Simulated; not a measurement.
Values are calculated unless marked as measured or tabulated.
Ce27+, 31 electrons, occupied as [Ar] 3d10 4s2 4p1 (the NIST ground configuration). Code: a radial shooting solver on a logarithmic mesh with Libxc functionals. Model: Dirac Kohn-Sham, XLYP, spin-unpolarised, spherical densities, finite nucleus; open shells are shared between the two j in proportion to 2j + 1; Fermi nuclear charge, rms radius 4.8771 fm.

Radial electron density D(r) = 4 pi r^2 rho(r):

r (bohr)  D(r) (e/bohr)
0.001097          3.282
0.001406          4.964
0.001787          7.337
0.00229           10.85
0.002911          15.59
0.003731          22.22
0.004743          30.52
0.006078          40.98
0.007726          52.34
0.009822          63.59
0.01259           72.93
0.016             77.42
0.0205            76.12
0.02607           70.94
0.0334            67.31
0.04246           71.86
0.05441           85.48
0.06917           97.39
0.08794           95.05
0.1127            78.72
0.1433            68.96
0.1836            76.58
0.2334            80.49
0.2991            59.04
0.3802            29.52
0.4872            13.73
0.6193            7.965
0.7873            3.074
1.009            0.4834
1.283           0.02840
1.644         0.0003806

D(r) has 3 maxima, at r = 0.0172, 0.0755, 0.219 bohr, and minima at 0.0337, 0.144 bohr, inside which lie 2.03, 11.22 electrons.

Time and hardware: the run behind this took 0.09 s of wall time on one thread (processor not recorded).
